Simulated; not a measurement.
Er, configuration [Xe] 4f12 6s2. Method: scalar-relativistic Kohn-Sham, BP86, spin-polarised, spherical densities, point nucleus; open shells are filled with parallel spins first (spin-orbit coupling, left out, can overturn this in heavy ions); computed with a radial shooting solver on a logarithmic mesh with Libxc functionals.

Radial electron density D(r) = 4 pi r^2 rho(r):

```
   r/bohr * D(r) (the largest magnitude, 122, reaches the edge; | marks zero)
0.0007405 |*
 0.000862 | *
 0.001012 | *
 0.001178 |  *
 0.001382 |   *
 0.001609 |    *
 0.001873 |     *
 0.002198 |       *
 0.002559 |         *
 0.003003 |           *
 0.003496 |              *
 0.004102 |                 *
 0.004776 |                     *
  0.00556 |                        *
 0.006524 |                            *
 0.007595 |                                *
 0.008913 |                                    *
  0.01038 |                                      *
  0.01208 |                                        *
  0.01418 |                                        *
   0.0165 |                                        *
  0.01937 |                                      *
  0.02255 |                                     *
  0.02625 |                                    *
   0.0308 |                                    *
  0.03586 |                                       *
  0.04208 |                                            *
  0.04899 |                                                  *
  0.05749 |                                                      *
  0.06692 |                                                      *
  0.07791 |                                                   *
  0.09143 |                                             *
   0.1064 |                                         *
   0.1249 |                                          *
   0.1454 |                                             *
   0.1693 |                                                *
   0.1986 |                                              *
   0.2313 |                                      *
   0.2714 |                            *
   0.3159 |                      *
   0.3708 |                      *
   0.4316 |                         *
   0.5025 |                          *
   0.5897 |                      *
   0.6865 |                *
   0.8056 |           *
   0.9378 |       *
    1.092 |      *
    1.281 |    *
    1.492 |   *
     1.75 | *
    2.038 |*
    2.372 |*
    2.784 |*
    3.241 *
    3.803 *
    4.427 *
    5.195 *
    6.048 *
    7.041 *
    8.263 *
    9.619 *
    11.29 *
    13.14 *
```

D(r) has 4 maxima, at r = 0.0140, 0.0628, 0.175, 0.475 bohr, and minima at 0.0269, 0.114, 0.337 bohr, inside which lie 1.93, 11.13, 29.55 electrons.

The calculation behind this took 0.3 s of wall time on one thread (processor not recorded).
